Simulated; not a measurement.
Computed with an electronic-structure code on PBE0-D4/def2-TZVP structures; ΔE is electronic, products minus reactants. CCSD(T)/CBS is the MP2 limit (def2-TZVPP, def2-QZVPP) plus CCSD(T) − MP2 in def2-TZVPP, frozen cores. Functionals use def2-TZVPP. For Ge outer-core shells are correlated without core-valence functions, which leaves a few kJ/mol of doubt a bond. Scalar relativity is left out up to krypton. One conformer a species, not always the lowest.

`Cl[SiH2]C1=CS1` + `C[CH2][GeH2][CH3]` → `[CH3][GeH2][SiH2]Cl` + `CCC1=CS1`  (formal exchange of groups at the Si–C bond)

Is it downhill or uphill in electronic energy at CCSD(T)/CBS, and by how much? (Estimate.)

Computed: Uphill: ΔE = +0.13 eV.

What do these levels give: PBE-D4, r2SCAN-D4, ωB97M-V, r2SCAN, PBE0, HF/def2-TZVPP, MP2/def2-TZVPP, SCS-MP2/def2-TZVPP, CCSD/def2-TZVPP, MP2/def2-QZVPP, MP2/CBS(def2), CCSD/CBS(def2)? (Estimate.)

Computed: PBE-D4 -0.03, r2SCAN-D4 0.06, ωB97M-V 0.09, r2SCAN 0.05, PBE0 -0.03, HF/def2-TZVPP 0.09, MP2/def2-TZVPP 0.19, SCS-MP2/def2-TZVPP 0.19, CCSD/def2-TZVPP 0.14, MP2/def2-QZVPP 0.18, MP2/CBS(def2) 0.18, CCSD/CBS(def2) 0.12 eV.

Largest T1 diagnostic among the species: 0.012.

In def2-TZVPP, CCSD(T) changes the Hartree–Fock value by +0.05 eV (the triples alone add +0.01 eV) and MP2 changes it by +0.10 eV.

Wall-clock times of runs on species here (8 to 14 atoms): PBE-D4/def2-TZVPP single point (4 runs), 1.9 to 4 s each; PBE0-D4/def2-TZVP vibrational analysis (2 runs), 2.5 to 3.8 min each. They ran on 2 to 4 threads of Arm Neoverse V1 or Arm Neoverse V2 (where recorded). Some hosts were shared, and the program was a development build.
